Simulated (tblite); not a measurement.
Species: C₄H₆F₃Si₂ (doublet state).
SMILES with atom numbers: `[CH:1]#[C:2][SiH2:3][CH2:4][Si@@H:5]([F:6])[C:7]([F:8])[F:9]` (hydrogens: H10 on C1; H11, H12 on Si3; H13, H14 on C4; H15 on Si5)
Bond orders are those of one Lewis drawing.

Computed with GFN2-xTB (tblite), gas phase: L-BFGS steps from a force-field or distance-geometry start until the largest atomic force falls under 0.01 eV/Å.

Step 103: E = -794.0938 eV
```
atom  x, y, z in Å  |  force x, y, z in eV/Å
C1     -4.0421   -0.5257    0.3344   -0.065  -0.121   0.012
C2     -2.9576   -0.0127    0.2675    0.085   0.118  -0.015
Si3    -1.3540    0.9099    0.1984   -0.007   0.048   0.011
C4      0.0323   -0.3167   -0.2796   -0.007  -0.007   0.016
Si5     1.7522    0.4144   -0.0731   -0.002   0.030  -0.031
F6      1.9829    0.8176    1.4709    0.018   0.004  -0.034
C7      3.0393   -0.9179   -0.3554   -0.080  -0.101  -0.050
F8      2.9280   -1.8327   -1.3251   -0.004   0.084   0.060
F9      4.3293   -0.7701   -0.0662    0.039   0.022   0.008
H10    -4.9707   -1.0174    0.3953   -0.009   0.011  -0.013
H11    -1.4530    1.9557   -0.8345    0.009  -0.060   0.038
H12    -1.1044    1.4985    1.5163    0.000  -0.017   0.006
H13    -0.1292   -0.6279   -1.3094    0.039  -0.032  -0.047
H14    -0.0485   -1.2214    0.3250   -0.048   0.030   0.022
H15     1.9911    1.6541   -0.8038    0.032  -0.008   0.017
```

Step 104: E = -794.0948 eV
```
atom  x, y, z in Å  |  force x, y, z in eV/Å
C1     -4.0442   -0.5261    0.3307    0.055  -0.059   0.007
C2     -2.9605   -0.0083    0.2662   -0.042   0.043  -0.005
Si3    -1.3550    0.9094    0.2007    0.015   0.057   0.018
C4      0.0313   -0.3173   -0.2767    0.016  -0.018   0.035
Si5     1.7528    0.4150   -0.0747   -0.030   0.038  -0.016
F6      1.9870    0.8209    1.4688    0.013  -0.003  -0.054
C7      3.0384   -0.9166   -0.3598   -0.025  -0.076  -0.005
F8      2.9279   -1.8289   -1.3302    0.009   0.062   0.040
F9      4.3287   -0.7708   -0.0626   -0.016   0.003  -0.018
H10    -4.9723   -1.0187    0.3905   -0.014   0.009  -0.014
H11    -1.4506    1.9541   -0.8322    0.007  -0.045   0.030
H12    -1.1034    1.4951    1.5199   -0.004  -0.018  -0.001
H13    -0.1304   -0.6335   -1.3052    0.036  -0.031  -0.036
H14    -0.0479   -1.2191    0.3338   -0.045   0.045   0.000
H15     1.9940    1.6525   -0.8082    0.025  -0.006   0.018
```

Step 105: E = -794.0966 eV
```
atom  x, y, z in Å  |  force x, y, z in eV/Å
C1     -4.0460   -0.5283    0.3205    0.090  -0.031   0.000
C2     -2.9650   -0.0027    0.2603   -0.117  -0.012   0.010
Si3    -1.3562    0.9091    0.2080    0.030   0.037   0.027
C4      0.0303   -0.3185   -0.2643    0.040  -0.011   0.008
Si5     1.7535    0.4171   -0.0777   -0.061   0.042  -0.007
F6      1.9987    0.8351    1.4613    0.009  -0.014  -0.071
C7      3.0331   -0.9181   -0.3669    0.016  -0.043   0.036
F8      2.9259   -1.8160   -1.3497    0.031   0.041   0.032
F9      4.3220   -0.7767   -0.0556   -0.053  -0.026  -0.046
H10    -4.9752   -1.0219    0.3734    0.023   0.026  -0.015
H11    -1.4417    1.9520   -0.8238    0.000  -0.005   0.002
H12    -1.1043    1.4888    1.5295   -0.012  -0.013   0.004
H13    -0.1326   -0.6474   -1.2898    0.031  -0.021   0.006
H14    -0.0456   -1.2119    0.3587   -0.039   0.031  -0.008
H15     1.9988    1.6471   -0.8229    0.010  -0.002   0.022
```

**Question.** Estimate the geometry and energy of step 106. (The exact step hangs on the optimiser's Hessian estimate; all steps are aligned on step 105, rigid shifts and turns removed.)

**Answer.** E = -794.0985 eV, largest force 0.185 eV/Å
```
atom  x, y, z in Å  |  force x, y, z in eV/Å
C1     -4.0407   -0.5393    0.3090    0.158   0.026  -0.002
C2     -2.9657    0.0005    0.2539   -0.174  -0.058   0.021
Si3    -1.3578    0.9136    0.2136    0.044   0.022   0.032
C4      0.0305   -0.3138   -0.2526    0.043  -0.013   0.005
Si5     1.7552    0.4229   -0.0820   -0.075   0.020   0.008
F6      2.0096    0.8495    1.4523    0.014  -0.015  -0.050
C7      3.0218   -0.9239   -0.3720    0.050  -0.019   0.059
F8      2.9132   -1.8062   -1.3676    0.034   0.015   0.016
F9      4.3106   -0.7965   -0.0509   -0.067  -0.034  -0.055
H10    -4.9679   -1.0355    0.3571    0.006   0.009  -0.016
H11    -1.4393    1.9559   -0.8159   -0.001   0.025  -0.023
H12    -1.1083    1.4890    1.5372   -0.017  -0.010   0.007
H13    -0.1321   -0.6570   -1.2741    0.015  -0.020   0.028
H14    -0.0431   -1.1976    0.3851   -0.028   0.032  -0.032
H15     2.0098    1.6461   -0.8322    0.000   0.022   0.002
```

The energy changes by -0.0019 eV. The first-order estimate −F·Δx gives -0.0025 eV and the mean of the old and new forces, exact on a quadratic surface, -0.0018 eV. The step makes an angle of 81° with the force vector and moves no atom by more than 0.030 Å.

What follows is the cost of the whole relaxation. Hardware: one thread, Arm Neoverse V2 (aarch64) (shared host). Cost: 1.2 s.
